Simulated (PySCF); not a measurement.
PySCF was given this input:
```python
from pyscf import gto, scf, dft

mol = gto.Mole()
mol.atom = '''
    C    -1.34062645   -0.25966587   -0.01125242
    C     0.21626183    0.03938918   -0.00046918
    O     0.95675427   -0.95319656   -0.04878472
    O     0.52496979    1.23833985    0.06043305
    H    -1.75985557    0.00983710    0.95822432
    H    -1.52384791   -1.31573598   -0.20416257
    H    -1.82390135    0.34641276   -0.77691885
'''
mol.basis = 'pcseg-1'
mol.charge = -1
mol.verbose = 3
mol.build()

mf = dft.RKS(mol)
mf.xc = 'mn15'
mf.kernel()
```

Task: What does this run give for the total energy, Mulliken (on the basis functions themselves) charges in atom order, nuclear repulsion energy?

Result: 
The total energy is -228.2341 Eh, the Mulliken (on the basis functions themselves) charges in atom order is C1 -0.24, C2 0.22, O3 -0.54, O4 -0.55, H5 0.04, H6 0.03, H7 0.04 and the nuclear repulsion energy is 112.1408 Eh.
